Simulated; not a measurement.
`C[SiH]([SiH3])[SbH2]` + `[AlH2][SiH2][GeH3]` → `[SiH3][SiH2][GeH3]` + `C[SiH]([AlH2])[SbH2]`  (redistribution)

Computed with an electronic-structure code on PBE0-D4/def2-TZVP structures; ΔE is electronic, products minus reactants. CBS: MP2 limit from def2 TZ/QZ plus the TZ coupled-cluster correction, frozen cores. Functionals use def2-TZVPP. def2 core potentials past Kr. For Ge, Sb outer-core shells are correlated without core-valence functions, which leaves a few kJ/mol of doubt a bond. Scalar relativity is left out up to krypton.

`C[SiH]([SiH3])[SbH2]`:

Z-matrix (Å, degrees):
```
C
Si 1 1.881
H 1 1.093 2 110.5
H 1 1.092 2 110.7 3 -119.8
H 1 1.092 2 110.9 3 120.0
Si 2 2.334 1 112.1 3 60.4
Sb 2 2.581 1 109.4 3 -177.4
H 2 1.493 1 109.6 3 -61.0
H 6 1.491 2 112.2 1 -58.5
H 6 1.489 2 109.3 1 61.5
H 6 1.488 2 110.0 1 -179.4
H 7 1.709 2 91.6 1 -166.3
H 7 1.710 2 91.0 1 -74.9
```

`[AlH2][SiH2][GeH3]`:

Z-matrix (Å, degrees):
```
Si
Ge 1 2.388
Al 1 2.445 2 109.6
H 1 1.492 2 107.0 3 -122.4
H 1 1.492 2 107.0 3 122.4
H 2 1.540 1 110.4 3 59.7
H 2 1.538 1 111.7 3 -179.8
H 2 1.540 1 110.4 3 -59.2
H 3 1.588 1 120.3 2 88.7
H 3 1.588 1 120.2 2 -88.4
```

`[SiH3][SiH2][GeH3]`:

Cartesian coordinates in Å:
```
Si -1.168 -1.440 -0.663
Si -0.661 0.736 0.020
Ge 1.631 0.896 0.642
H -2.597 -1.565 -1.057
H -0.894 -2.392 0.447
H -0.317 -1.812 -1.826
H -1.513 1.113 1.183
H -0.938 1.692 -1.088
H 2.531 0.523 -0.549
H 1.936 -0.073 1.797
H 1.989 2.322 1.094
```

`C[SiH]([AlH2])[SbH2]`:

Z-matrix (Å, degrees):
```
C
Si 1 1.882
H 1 1.091 2 112.0
H 1 1.091 2 110.3 3 121.2
H 1 1.093 2 109.6 3 -119.9
Al 2 2.407 1 125.1 3 -149.5
Sb 2 2.629 1 109.4 3 -62.0
H 2 1.490 1 110.8 3 52.7
H 6 1.589 2 117.8 1 -164.9
H 6 1.588 2 118.7 1 13.2
H 7 1.710 2 90.0 1 -37.5
H 7 1.766 2 87.5 1 -126.5
```

```csv
level,ΔE (kJ/mol)
BLYP-D4,-8.4
ωB97X-V,-6.6
MP2/def2-SVP,-3.7
MP2/CBS(def2),-12.7
```

(1) What does CCSD(T)/CBS give? (An estimate is asked.)

Largest T1 diagnostic among the species: 0.014.

Results:

(1) The program gave: -11.0 kJ/mol. The listed levels differ from it by 2.6, 4.4, 7.3, -1.7 kJ/mol.

Leaving LDA and LC-ωPBE aside and taking each functional with its dispersion term where it has one, the values, not all of them listed here, spread over 14.9 kJ/mol, from PBE-D4 to BHLYP-D4. LDA lies −10.4 kJ/mol from PBE without D4. From BLYP to BHLYP (50 % exact exchange), in def2-TZVPP and without D4, ΔE moves by +4.6 kJ/mol.

CCSD(T)/CBS has its own doubt, a few kJ/mol and more with outer-core shells, so smaller differences from it don't rank the levels.

Wall times of runs on species here (10 to 13 atoms): BLYP-D4/def2-TZVPP single point (4 runs), 1.9 to 3.5 s each; PBE-D4/def2-TZVPP single point (4 runs), 2.2 to 6 s each; BHLYP-D4/def2-TZVPP single point (4 runs), 2.9 to 6 s each; CCSD(T)/def2-SVP single point (4 runs), 3.6 to 12 s each; PBE0-D4/def2-TZVP relaxation (4 runs), 19 s to 2.9 min each; PBE0-D4/def2-TZVP vibrational analysis (4 runs), 1.8 to 5.2 min each. They ran on 2 to 4 threads of various AMD EPYC and Arm Neoverse processors (where recorded). Some hosts were shared, so the times are rough. The program was a development build.
